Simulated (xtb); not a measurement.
Relaxation of [H3O4Si]− (intended: bonds 3 H–O, 4 O–Si; bond O4-H7 stretched by 0.5 A). Method: GFN2-xTB (xtb 6.7.1).

```bash
xtb start.xyz --gfn 2 --chrg -1 --uhf 0 --ohess vtight --cycles 600 --iterations 500
```

```xyz
8

O     -0.532702    -0.568056     1.554790
Si    -0.054559    -0.121143     0.158688
O      0.913670    -1.221932    -0.671089
O     -1.241363     0.225752    -0.981537
O      0.871981     1.285728     0.109232
H      0.619207    -2.108026    -0.483074
H     -2.121797     1.258371    -0.467462
H      1.545802     1.248903     0.780438
```

Output:

```
   -------------------------------------------------
          |                Calculation Setup                |
           -------------------------------------------------

          program call               : xtb start.xyz --gfn 2 --chrg -1 --uhf 0 --ohess vtight --cycles 600 --iterations 500
          coordinate file            : start.xyz


molecular fragmentation (1/2 indicates fragments):
11111121
# atoms in fragment 1/2:     7     1
 fragment masses (1/2) :       94.10        1.01
CMA distance (Bohr)    :   4.868
constraining FC (au)   :  0.0500

           -------------------------------------------------
          |                 G F N 2 - x T B                 |
           -------------------------------------------------

        Reference                      10.1021/acs.jctc.8b01176
      * Hamiltonian:
        H0-scaling (s, p, d)           1.850000    2.230000    2.230000
        zeta-weighting                 0.500000
      * Dispersion:
        s8                             2.700000
        a1                             0.520000
        a2                             5.000000
        s9                             5.000000
      * Repulsion:
        kExp                           1.500000    1.000000
        rExp                           1.000000
      * Coulomb:
        alpha                          2.000000
        third order                    shell-resolved
        anisotropic                    true
        a3                             3.000000
        a5                             4.000000
        cn-shift                       1.200000
        cn-exp                         4.000000
        max-rad                        5.000000


          ...................................................
          :                      SETUP                      :
          :.................................................:
          :  # basis functions                  29          :
          :  # atomic orbitals                  28          :
          :  # shells                           14          :
          :  # electrons                        32          :
          :  max. iterations                   500          :
          :  Hamiltonian                  GFN2-xTB          :
          :  restarted?                      false          :
          :  GBSA solvation                  false          :
          :  PC potential                    false          :
          :  electronic temp.          300.0000000     K    :
          :  accuracy                    1.0000000          :
          :  -> integral cutoff          0.2500000E+02      :
          :  -> integral neglect         0.1000000E-07      :
          :  -> SCF convergence          0.1000000E-05 Eh   :
          :  -> wf. convergence          0.1000000E-03 e    :
          :  Broyden damping             0.4000000          :
          :  net charge                         -1          :
          :  unpaired electrons                  0          :
          ...................................................

 iter      E             dE          RMSdq      gap      omega  full diag
   1    -19.8762692 -0.198763E+02  0.815E+00    4.65       0.0  T
   2    -19.9158301 -0.395608E-01  0.606E+00    2.96       1.0  T
   3    -19.9205307 -0.470062E-02  0.327E+00    2.23       1.0  T
   4    -19.9176049  0.292579E-02  0.115E+00    2.34       1.0  T
   5    -19.9209971 -0.339219E-02  0.348E-01    2.58       1.0  T
   6    -19.9216670 -0.669883E-03  0.190E-01    2.48       1.0  T
   7    -19.9216558  0.111375E-04  0.103E-01    2.52       1.0  T
   8    -19.9216938 -0.380072E-04  0.165E-02    2.49       2.1  T
   9    -19.9216954 -0.154889E-05  0.247E-03    2.49      14.3  T
  10    -19.9216954 -0.124474E-07  0.124E-03    2.49      28.4  T
  11    -19.9216954  0.262188E-08  0.871E-04    2.49      40.6  T
  12    -19.9216954 -0.375095E-08  0.235E-04    2.49     150.4  T

   *** convergence criteria satisfied after 12 iterations ***

         #    Occupation            Energy/Eh            Energy/eV
      -------------------------------------------------------------
         1        2.0000           -0.5591126             -15.2142
       ...           ...                  ...                  ...
        10        2.0000           -0.2719825              -7.4010
        11        2.0000           -0.2543485              -6.9212
        12        2.0000           -0.2463361              -6.7031
        13        2.0000           -0.2416981              -6.5769
        14        2.0000           -0.2106101              -5.7310
        15        2.0000           -0.1813049              -4.9336
        16        2.0000           -0.1809883              -4.9249 (HOMO)
        17                         -0.0895065              -2.4356 (LUMO)
        18                          0.1789236               4.8688
        19                          0.1796849               4.8895
[...]
     #   Z sym  total        # sym  WBO       # sym  WBO       # sym  WBO
 ---------------------------------------------------------------------------
     1   8 O    1.954 --     2 Si   1.771
     2  14 Si   4.499 --     1 O    1.771     5 O    0.911     4 O    0.911
                             3 O    0.911
     3   8 O    1.986 --     6 H    0.941     2 Si   0.911
     4   8 O    1.987 --     7 H    0.941     2 Si   0.911
     5   8 O    1.987 --     8 H    0.941     2 Si   0.911
     6   1 H    0.943 --     3 O    0.941
     7   1 H    0.943 --     4 O    0.941
     8   1 H    0.943 --     5 O    0.941
 ---------------------------------------------------------------------------

Topologies differ in total number of bonds
Writing topology from bond orders to xtbtopo.mol

molecular dipole:
                 x           y           z       tot (Debye)
 q only:        0.128       0.112      -0.363
   full:        0.267       0.235      -0.761       2.134
molecular quadrupole (traceless):
                xx          xy          yy          xz          yz          zz
 q only:        2.708      -1.017       2.944       3.287       2.917      -5.652
  q+dip:        3.390      -1.273       3.684       4.114       3.649      -7.075
   full:        4.339      -1.630       4.718       5.266       4.674      -9.057

           -------------------------------------------------
          |                Geometry Summary                 |
           -------------------------------------------------

      molecular mass/u    :       95.1069406
   center of mass at/Å    :       -0.0316994      -0.0278970       0.0905207
  moments of inertia/u·Å² :        0.1234279E+03   0.1253801E+03   0.1254152E+03
rotational constants/cm⁻¹ :        0.1365788E+00   0.1344522E+00   0.1344145E+00

 * 7 selected distances

     #   Z          #   Z                                           value/Å
     1   8 O        2  14 Si                                      1.5422520
     2  14 Si       3   8 O                                       1.6838947 (max)
     2  14 Si       4   8 O                                       1.6838716
     2  14 Si       5   8 O                                       1.6837702
     3   8 O        6   1 H                                       0.9508058
Refinement of some symmetry elements was terminated before convergence was reached.
Some symmetry elements may remain unidentified.
Molecule has the following symmetry elements: (C3)
It seems to be the C3 point group
     4   8 O        7   1 H                                       0.9506352 (min)
     5   8 O        8   1 H                                       0.9507153

 * 2 distinct bonds (by element types)

   Z      Z             #   av. dist./Å        max./Å        min./Å
   1 H    8 O           3     0.9507188     0.9508058     0.9506352
   8 O   14 Si          4     1.6484471     1.6838947     1.5422520

           -------------------------------------------------
          |               Frequency Printout                |
           -------------------------------------------------
 projected vibrational frequencies (cm⁻¹)
eigval :       -0.00    -0.00    -0.00     0.00     0.00     0.00
eigval :      127.03   131.39   167.67   261.59   262.26   332.57
eigval :      347.88   347.98   692.08   736.32   736.56   929.86
eigval :      945.82   946.40  1243.87  3740.87  3743.87  3745.23
 reduced masses (amu)
   1: 15.71   2: 18.46   3: 16.64   4: 14.94   5: 18.02   6: 18.13   7:  3.82   8:  3.94
   9:  2.52  10: 13.28  11: 13.18  12: 17.44  13: 17.50  14: 17.50  15: 16.23  16: 20.28
  17: 20.29  18:  2.88  19:  4.07  20:  4.05  21: 20.79  22:  1.89  23:  1.88  24:  1.88
 IR intensities (km·mol⁻¹)
   1:  1.35   2:  8.86   3:  5.86   4:  1.60   5:  6.83   6:  8.18   7: 50.39   8: 50.00
   9:133.39  10:  7.54  11:  7.79  12: 37.93  13:119.14  14:119.86  15: 49.88  16:327.93
  17:328.24  18:180.26  19:153.03  20:152.50  21:440.57  22:  0.44  23:  2.90  24:  2.93
 Raman intensities (Ä⁴*amu⁻¹)
   1:  0.00   2:  0.00   3:  0.00   4:  0.00   5:  0.00   6:  0.00   7:  0.00   8:  0.00
   9:  0.00  10:  0.00  11:  0.00  12:  0.00  13:  0.00  14:  0.00  15:  0.00  16:  0.00
  17:  0.00  18:  0.00  19:  0.00  20:  0.00  21:  0.00  22:  0.00  23:  0.00  24:  0.00
 output can be read by thermo (or use thermo option).
 writing <g98.out> molden fake output.
 recommended (thermochemical) frequency scaling factor: 1.0
           -------------------------------------------------
          |             Thermodynamic Functions             |
           -------------------------------------------------

c3  symmetry found (for desy threshold:  0.10E+00) used in thermo

          ...................................................
          :                      SETUP                      :
          :.................................................:
          :  # frequencies                          18      :
          :  # imaginary freq.                       0      :
          :  linear?                             false      :
          :  only rotor calc.                    false      :
          :  symmetry                               c3      :
          :  rotational number                       3      :
          :  scaling factor                  1.0000000      :
          :  rotor cutoff                   50.0000000 cm⁻¹ :
          :  imag. cutoff                  -20.0000000 cm⁻¹ :
          :.................................................:

    mode    ω/cm⁻¹     T·S(HO)/kcal·mol⁻¹    T·S(FR)/kcal·mol⁻¹   T·S(vib)
   ------------------------------------------------------------------------
       1    127.03    -0.89161 ( 97.66%)    -0.78001 (  2.34%)    -0.88900
       2    131.39    -0.87225 ( 97.95%)    -0.77003 (  2.05%)    -0.87015
       3    167.67    -0.73389 ( 99.22%)    -0.69787 (  0.78%)    -0.73360
       4    261.59    -0.49228 ( 99.87%)    -0.56619 (  0.13%)    -0.49238
       5    262.26    -0.49096 ( 99.87%)    -0.56543 (  0.13%)    -0.49105
   ------------------------------------------------------------------------

   temp. (K)  partition function   enthalpy   heat capacity  entropy
                                   cal/mol     cal/K/mol   cal/K/mol   J/K/mol
 298.15  VIB   35.0                 2816.434     17.820     16.497
         ROT  0.355E+05              888.752      2.981     23.801
         INT  0.124E+07             3705.186     20.801     40.297
         TR   0.897E+27             1481.254      4.968     39.551
         TOT                        5186.4401    25.7689    79.8479   334.0837

       T/K    H(0)-H(T)+PV         H(T)/Eh          T*S/Eh         G(T)/Eh
   ------------------------------------------------------------------------
    298.15    0.826512E-02    0.525510E-01    0.379383E-01    0.146126E-01
   ------------------------------------------------------------------------

         :::::::::::::::::::::::::::::::::::::::::::::::::::::
         ::                  THERMODYNAMIC                  ::
         :::::::::::::::::::::::::::::::::::::::::::::::::::::
         :: total free energy         -19.900252623070 Eh   ::
         ::.................................................::
         :: total energy              -19.914865268197 Eh   ::
         :: zero point energy           0.044285851732 Eh   ::
         :: G(RRHO) w/o ZPVE           -0.029673206605 Eh   ::
         :: G(RRHO) contrib.            0.014612645127 Eh   ::
         :::::::::::::::::::::::::::::::::::::::::::::::::::::

optimized geometry written to: xtbopt.xyz


           -------------------------------------------------
          | TOTAL ENERGY              -19.914865268197 Eh   |
          | TOTAL ENTHALPY            -19.862314298013 Eh   |
          | TOTAL FREE ENERGY         -19.900252623070 Eh   |
          | GRADIENT NORM               0.000182818393 Eh/α |
          | HOMO-LUMO GAP               9.709718366590 eV   |
           -------------------------------------------------
```

Outcome: the intended bonds are there; minimum. Bonds are judged by distance (1.2 times the sum of covalent radii, 1.32 for bridging hydrogen, 1.5 where pieces are held stiffly; atoms across a flat four-ring of two O, N, S or halogen bridges, and doubly bridged s-block atoms, are not joined).
